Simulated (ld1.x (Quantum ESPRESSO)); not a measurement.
# phosphorus: excitation energies, all-electron against PAW

P (Z = 15), PAW, made with ld1.x (Quantum ESPRESSO) 7.5 (BLYP, scalar-relativistic). Core [He], reference 2s2 2p6 3s1.75 3p3.25. Waves: 2s (bound): rcut 0.70, rcutus 0.90 bohr; 3s (bound): rcut 0.70, rcutus 0.90 bohr; 2p (bound): rcut 0.70, rcutus 0.95 bohr; 3p (bound): rcut 0.70, rcutus 0.95 bohr. Local part: all-electron potential smoothed inside 0.70 bohr (lloc = -1). Core correction: Bessel-smoothed model core inside 0.65 bohr. Augmentation charge: BESSEL, radius 0.60 bohr.

Energies are relative to the spin-unpolarised reference configuration 2s2 2p6 3s1.75 3p3.25; without spin polarisation the order of configurations can differ from experiment.

Its overlap operator is not positive definite in a basis up to 400 Ry (lowest eigenvalue s -0.01), so the file is unfit for use: the generalised eigenproblem breaks down once the basis is large enough, and its test numbers describe a broken file.

```
valence configuration  charge  ΔE all-electron (eV)  error AE − PS (meV)
      2s2 2p6 3s2 3p3       0                -2.124                 +0.1
      2s2 2p6 3s2 3p2      +1                 7.452                 -0.1
      2s2 2p6 3s2 3p1      +2                26.464                 -0.4
    2s2 2p6 3s2 3p3.3    -0.3                -3.387                 +0.1
      2s2 2p5 3s2 3p3      +1               138.255                  +57
    2s2 2p6 3s2 3p2.5    +0.5                 1.574                  0.0
      2s2 2p6 3s1 3p4       0                 6.431                 +0.4
```

The ghost test of this file was not conclusive.

Cost: the calculation behind this needed 1.6 s of wall time on one thread (processor not recorded).
